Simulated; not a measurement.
Harmonic frequencies (cm⁻¹) at PBE0-D4/def2-TZVP from the program: 70, 121, 176, 194, 233, 285, 304, 517, 641, 669, 732, 823, 858, 887, 982, 988, 1045, 1257, 1267, 1408, 1437, 1495, 1499, 2239, 2706, 3044, 3050, 3088, 3118, 3129.

Each molecule was computed in one conformer, which needn't be the lowest.

Task: Which molecule is it?
A. `CS[SiH2]CF`
B. `CC[SiH](F)S`
C. `C[Si](C)(F)S`
D. `C[SiH](S)CF`

Result: B.

Wall-clock times of runs on species here: PBE0-D4/def2-TZVP vibrational analysis (4 runs), 3 to 3.5 min each. They ran on 4 threads of Arm Neoverse V1 or Arm Neoverse V2. Shared hosts; development build.
